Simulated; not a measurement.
Bk XXV, configuration [Xe] 4f14 5d5 (the NIST ground configuration).

All-electron calculation, Dirac Kohn-Sham, exchange-only PBE, spin-unpolarised, spherical densities, finite nucleus; open shells fill j = l - 1/2 first; Fermi nuclear charge, rms radius 5.82 fm (estimated from 0.836 A^(1/3) + 0.57 fm). Program: a radial shooting solver on a logarithmic mesh with Libxc functionals.

Energy parts (eV):
total: -870259.61
kinetic: 1098947.54
electron-nucleus: -2232840.03
Hartree: 277238.13
exchange: -13605.26

Orbitals (lengths in bohr, moments of r in powers of bohr):
\begin{tabular}{lrrr}
orbital & occ. & eigenvalue (eV) & <r^4> \\ \hline
1s1/2 & 2 & -132297.4 & 1.474e-07 \\
2s1/2 & 2 & -25701.12 & 0.00001942 \\
2p1/2 & 2 & -24881.95 & 0.00001088 \\
2p3/2 & 4 & -19885.41 & 0.00002259 \\
3s1/2 & 2 & -7033.691 & 0.0006879 \\
3p1/2 & 2 & -6652.973 & 0.0005758 \\
3p3/2 & 4 & -5484.325 & 0.0009775 \\
3d3/2 & 4 & -4880.996 & 0.0006092 \\
3d5/2 & 6 & -4651.189 & 0.0007063 \\
4s1/2 & 2 & -2267.620 & 0.01342 \\
4p1/2 & 2 & -2091.657 & 0.01341 \\
4p3/2 & 4 & -1776.088 & 0.02137 \\
4d3/2 & 4 & -1496.380 & 0.02147 \\
4d5/2 & 6 & -1439.087 & 0.02429 \\
4f5/2 & 6 & -1071.435 & 0.02262 \\
4f7/2 & 8 & -1055.636 & 0.02394 \\
5s1/2 & 2 & -928.6164 & 0.1941 \\
5p1/2 & 2 & -854.5819 & 0.2167 \\
5p3/2 & 4 & -764.8112 & 0.3201 \\
5d3/2 & 4 & -651.0351 & 0.4076 \\
5d5/2 & 1 & -635.5637 & 0.4481 \\
\end{tabular}

The highest occupied level is 5d5/2 at -635.56 eV. Summed over all electrons, <r^2> = 10.34 bohr^2, which gives a Langevin (diamagnetic) susceptibility term of -8.19 x 10^-6 cm^3/mol. For comparison, the ionisation energy in NIST's Atomic Spectra Database is 652 eV (theoretical). In exact Kohn-Sham theory the highest level is minus the ionisation energy, but local and semilocal functionals leave it too shallow, through self-interaction and a potential that decays too fast; potentials with the right tail come closer.

Beside tabulated values, note that spin-unpolarised runs miss the spin-polarisation part of the exchange energy of open shells.

The run behind this took 0.16 s of wall time on one thread (processor not recorded).
